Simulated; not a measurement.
Hf, configuration [Xe] 4f14 5d1.5 6s2 7s0.5 (fractional occupations, a model configuration).

Calculated with a radial shooting solver on a logarithmic mesh with Libxc functionals: Dirac Kohn-Sham, PBE, spin-unpolarised, spherical densities, point nucleus; open shells fill j = l - 1/2 first.

Energy parts (eV):
| part | energy |
|---|---|
| total | -410827.80 |
| kinetic | 459658.04 |
| electron-nucleus | -1023076.44 |
| Hartree | 161015.20 |
| exchange-correlation | -8424.59 |

Orbitals (lengths in bohr, moments of r in powers of bohr; <r^-3> diverges for s and p1/2):
[
 {"orbital": "1s1/2", "occ.": "2", "eigenvalue (eV)": "-65203.83", "<r^-3>": "-"},
 {"orbital": "2s1/2", "occ.": "2", "eigenvalue (eV)": "-11145.88", "<r^-3>": "-"},
 {"orbital": "2p1/2", "occ.": "2", "eigenvalue (eV)": "-10644.20", "<r^-3>": "-"},
 {"orbital": "2p3/2", "occ.": "4", "eigenvalue (eV)": "-9452.249", "<r^-3>": "14850"},
 {"orbital": "3s1/2", "occ.": "2", "eigenvalue (eV)": "-2541.497", "<r^-3>": "-"},
 {"orbital": "3p1/2", "occ.": "2", "eigenvalue (eV)": "-2319.326", "<r^-3>": "-"},
 {"orbital": "3p3/2", "occ.": "4", "eigenvalue (eV)": "-2063.881", "<r^-3>": "3319"},
 {"orbital": "3d3/2", "occ.": "4", "eigenvalue (eV)": "-1688.314", "<r^-3>": "571.2"},
 {"orbital": "3d5/2", "occ.": "6", "eigenvalue (eV)": "-1632.610", "<r^-3>": "490.4"},
 {"orbital": "4s1/2", "occ.": "2", "eigenvalue (eV)": "-514.1055", "<r^-3>": "-"},
 {"orbital": "4p1/2", "occ.": "2", "eigenvalue (eV)": "-423.1164", "<r^-3>": "-"},
 {"orbital": "4p3/2", "occ.": "4", "eigenvalue (eV)": "-364.6688", "<r^-3>": "759.6"},
 {"orbital": "4d3/2", "occ.": "4", "eigenvalue (eV)": "-215.2636", "<r^-3>": "113.4"},
 {"orbital": "4d5/2", "occ.": "6", "eigenvalue (eV)": "-204.5621", "<r^-3>": "95.39"},
 {"orbital": "5s1/2", "occ.": "2", "eigenvalue (eV)": "-69.5125", "<r^-3>": "-"},
 {"orbital": "5p1/2", "occ.": "2", "eigenvalue (eV)": "-43.7671", "<r^-3>": "-"},
 {"orbital": "5p3/2", "occ.": "4", "eigenvalue (eV)": "-35.9718", "<r^-3>": "99.05"},
 {"orbital": "4f5/2", "occ.": "6", "eigenvalue (eV)": "-20.3898", "<r^-3>": "15.99"},
 {"orbital": "4f7/2", "occ.": "8", "eigenvalue (eV)": "-18.6458", "<r^-3>": "15.22"},
 {"orbital": "6s1/2", "occ.": "2", "eigenvalue (eV)": "-6.8038", "<r^-3>": "-"},
 {"orbital": "5d3/2", "occ.": "1.5", "eigenvalue (eV)": "-5.1528", "<r^-3>": "5.548"},
 {"orbital": "5d5/2", "occ.": "0", "eigenvalue (eV)": "-4.6536", "<r^-3>": "4.431"},
 {"orbital": "7s1/2", "occ.": "0.5", "eigenvalue (eV)": "-0.9701", "<r^-3>": "-"}
]

The highest occupied level is 7s1/2 at -0.970 eV. The configuration is held as typed, so some empty levels lie below it. The density falls to 0.001 e/bohr^3 at r = 4.78 bohr. Summed over all electrons, <r^2> = 123.3 bohr^2, which gives a Langevin (diamagnetic) susceptibility term of -97.7 x 10^-6 cm^3/mol.

The run behind this took 0.23 s of wall time on one thread (processor not recorded).
